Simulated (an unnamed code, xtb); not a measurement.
**Relative energy of two isomers of C4H5BFN**

We compare I, `NB1C=CC=C1F`, a singlet, with II, `NB1C=CC(F)=C1`, a singlet. Both are isolated molecules in the gas phase, relaxed with r2SCAN-D4/def2-SVP; the shapes shown needn't be the lowest conformers.

I (Å):

```
atom    x (Å)    y (Å)    z (Å)
   C   0.6098   0.8446   1.1274
   C   1.7922   0.1814   1.1821
   C   1.9228  -0.9244   0.1821
   C   0.7924  -0.9853  -0.5479
   B  -0.2028   0.1525  -0.0301
   F   0.5549  -1.8574  -1.5388
   N  -1.4713   0.4079  -0.5342
   H  -2.0772   1.1395  -0.1809
   H  -1.8749  -0.1273  -1.2954
   H   0.3653   1.6761   1.7930
   H   2.6105   0.3986   1.8794
   H   2.8048  -1.5628   0.0834
```

II (Å):

```xyz
12

C     0.5640    0.3430    1.3791
C     1.4412   -0.6820    1.3666
C     1.4839   -1.3064    0.0113
C     0.6696   -0.7493   -0.9070
B    -0.0321    0.4071   -0.1037
F     2.3072   -2.3404   -0.1702
N    -0.9824    1.3146   -0.5687
H    -1.3901    2.0358    0.0148
H    -1.3307    1.3158   -1.5204
H     0.3652    0.9504    2.2670
H     2.0632   -1.0575    2.1863
H     0.5955   -1.1001   -1.9374
```

Runs give these differences E(II) − E(I): GFN2-xTB −0.045 eV; HF/STO-3G −0.122 eV (at GFN2-xTB geometries); r2SCAN-D4/def2-SVP//GFN2-xTB −0.237 eV.

Task: Estimate E(II) − E(I) at the level CCSD(T)/def2-SVP + ΔMP2/def2-TZVPP.

Result: Calculated at CCSD(T)/def2-SVP + ΔMP2/def2-TZVPP: E(II) − E(I) = −0.225 eV, so structure II lies lower.

Level by level:

```json
{"level": "GFN2-xTB", "geometry": "GFN2-xTB", "E(II) − E(I) (eV)": "−0.045", "departure from the last row (eV)": "+0.180", "job, with rough time for the two": "optimisation"}
{"level": "HF/STO-3G", "geometry": "GFN2-xTB", "E(II) − E(I) (eV)": "−0.122", "departure from the last row (eV)": "+0.103", "job, with rough time for the two": "single point, 0.34 s"}
{"level": "r2SCAN-D4/def2-SVP//GFN2-xTB", "geometry": "GFN2-xTB", "E(II) − E(I) (eV)": "−0.237", "departure from the last row (eV)": "−0.012", "job, with rough time for the two": "single point, 2.6 s"}
{"level": "r2SCAN-D4/def2-SVP", "geometry": "r2SCAN-D4/def2-SVP", "E(II) − E(I) (eV)": "−0.237", "departure from the last row (eV)": "−0.012", "job, with rough time for the two": "optimisation, 22 s"}
{"level": "HF/def2-SVP", "geometry": "r2SCAN-D4/def2-SVP", "E(II) − E(I) (eV)": "−0.218", "departure from the last row (eV)": "+0.006", "job, with rough time for the two": "part of the CCSD(T) run"}
{"level": "MP2/def2-SVP", "geometry": "r2SCAN-D4/def2-SVP", "E(II) − E(I) (eV)": "−0.225", "departure from the last row (eV)": "0.000", "job, with rough time for the two": "part of the CCSD(T) run"}
{"level": "CCSD(T)/def2-SVP", "geometry": "r2SCAN-D4/def2-SVP", "E(II) − E(I) (eV)": "−0.197", "departure from the last row (eV)": "+0.028", "job, with rough time for the two": "single point"}
{"level": "CCSD(T)/def2-SVP + ΔMP2/def2-TZVPP", "geometry": "r2SCAN-D4/def2-SVP", "E(II) − E(I) (eV)": "−0.225", "departure from the last row (eV)": "", "job, with rough time for the two": "single point, 32 s"}
```

As drawn, both hold the same kinds of bond in the same numbers.

The levels shown agree on the order. The largest departure from CCSD(T)/def2-SVP + ΔMP2/def2-TZVPP is that of GFN2-xTB, 0.180 eV. The last row adds to CCSD(T) the change of the MP2 difference between the two basis sets, here −0.028 eV.

With thermal terms from frequencies at re-optimised GFN2-xTB minima (ideal gas, soft modes damped towards free rotors, one conformer each, 298.15 K, 1 atm): on the last row, ΔE + ΔZPE = −0.225, ΔH = −0.227, ΔG = −0.223 eV.

The correlated steps freeze 7 core orbitals. Run with the unnamed code, xtb 6.7.1; the last row on 2 threads of Intel(R) Xeon(R) 6975P-C (Granite Rapids) on a shared host.
